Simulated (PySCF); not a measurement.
Compound: CH7GeNOSi.
SMILES: `O=[CH][GeH2][NH][SiH3]`

Torsions of this conformer, `[O:1]=[CH:2][GeH2:3][NH:4][SiH3:5]`: O1–C2–Ge3–N4 -2°, C2–Ge3–N4–Si5 -174°.

The closed-shell ground state was solved at several levels (PySCF, density fitting, gas phase). Isolated species at its PBE0-D3(BJ)/def2-SVP geometry (one conformer only). Relativistic effects, spin–orbit coupling among them, are left out although an element past zinc is present.

```tsv
level	basis functions	total energy (Eh)	HOMO (eV)	LUMO (eV)	gap (eV)	dipole (D)
PBE0/pcSseg-1	151	-2537.9559	-7.28	-1.63	5.65	1.97
CAM-B3LYP/def2-SVPD	181	-2538.3696	-8.69	-0.55	8.14	2.08
```

(1) Estimate the row for PBE/pcSseg-2, a basis of 312 functions; the other rows only guide the guess.

(2) Over all these levels, which gives the widest orbital gap and which the narrowest?

(3) How far do the dipole and the HOMO energy spread over the levels?

Answers

(1) Total energy -2538.2538 Eh, HOMO -5.95 eV, LUMO -2.93 eV, gap 3.02 eV, dipole 1.81 D.

(2) CAM-B3LYP/def2-SVPD (range-separated hybrid) has the widest, 8.14 eV, and PBE/pcSseg-2 (GGA) the narrowest, 3.02 eV. Functional and basis both differ between the two, so the spread mixes both effects.

(3) The dipole runs from 1.81 to 2.08 D (mean 1.95 D) and the HOMO from -8.69 to -5.95 eV.

Wall times with 12 atoms in the input: PBE0/pcSseg-1 NMR shielding, 40 s; PBE/pcSseg-2 NMR shielding, 1.8 min; TDDFT CAM-B3LYP/def2-SVPD, 4.6 min. They ran on one thread of Arm Neoverse N1. This isn't a like-for-like benchmark. The hosts were shared with other jobs, which can slow a run.
